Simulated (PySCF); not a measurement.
## Static response to an electric field

C₆H₂NO₃ (charge -1).
Geometry (GFN2-xTB, Å), atoms numbered from 1 in this order:
```xyz
12
C6H2NO3 angstrom
N     -3.6278    1.1555   -0.6431
C     -2.5645    0.7665   -0.4262
C     -1.3067    0.2497   -0.1313
C     -0.9845   -0.8892    0.5859
C      0.4136   -0.9529    0.5933
C      0.8659    0.1425   -0.1150
C      2.3547    0.5621   -0.4170
O      2.4948    1.5917   -1.0718
O      3.1765   -0.2239    0.0604
O     -0.1698    0.8621   -0.5486
H     -1.6841   -1.5691    1.0350
H      1.0329   -1.6957    1.0526
```

Level: wB97X-D/def2-SVPD (PySCF), static field, nuclei fixed, core orbitals frozen in the response. The polarisability tensor in these axes (au):

```
x   138.47 -10.89   4.82
y   -10.89  81.25 -17.03
z     4.82 -17.03  64.66
```

Problem. Give the principal values, the mean and the anisotropy Δα = √{½[(α1 − α2)² + (α2 − α3)² + (α1 − α3)²]}.

Solution. Principal values 53.97, 89.09 and 141.31 au; mean 94.79 au = 14.05 Å³ = 15.63 × 10⁻⁴⁰ C²·m²/J; Δα = 76.12 au (80 % of the mean).

Problem. Give the eigenvalues of the traceless quadrupole moment Θ = ½Σq(3rr − r²1), origin at the centre of nuclear charge.

Solution. -51.87, 20.52, 31.35 D·Å. The values depend on the origin, since the species is charged. The electronic extent ⟨r²⟩ about the same centre is 1569 bohr², a root-mean-square distance of 2.51 Å for the 70 electrons.

Problem. Rayleigh depolarisation ratio (linearly polarised light, static tensor)?

Solution. ρ = 3Δα²/(45ᾱ² + 4Δα²) = 17381.5/(404344 + 23175.3) = 0.0407.

Problem. Give the principal axes and the span of the nuclei along them.

Solution. Largest value along (0.97, -0.21, 0.11), where the nuclei span 6.98 Å; middle along (0.23, 0.82, -0.53), 4.66 Å; least along (0.02, 0.54, 0.84), 0.01 Å. The response follows the extents in order.

Problem. Form Σ f/ω² (atomic units) for the 8 lowest TDDFT singlets, given as eV and f, and set it beside the mean polarisability, which is this sum over all singlets: 4.18, 0.0000; 4.34, 0.0000; 4.97, 0.1251; 5.06, 0.3453; 5.48, 0.0000; 6.21, 0.0003; 6.26, 0.0000; 6.39, 0.0014.

Solution. They add up to 13.77 au, 14.5 % of the 94.79 au; the largest single term is 9.98 au, from the state at 5.06 eV. Terms in order: 0.00, 0.00, 3.76, 9.98, 0.00, 0.01, 0.00, 0.03 au. Higher excitations give the rest. The strengths listed sum to 0.472.

Isolated species at its GFN2-xTB geometry, gas phase.

These values come from a run that also computed excited states. On an Intel Xeon 6975P-C with one thread, no GPU, on a shared host, this took 42 s wall (grids of density and orbitals included) and 0.92 GiB of memory at its peak.
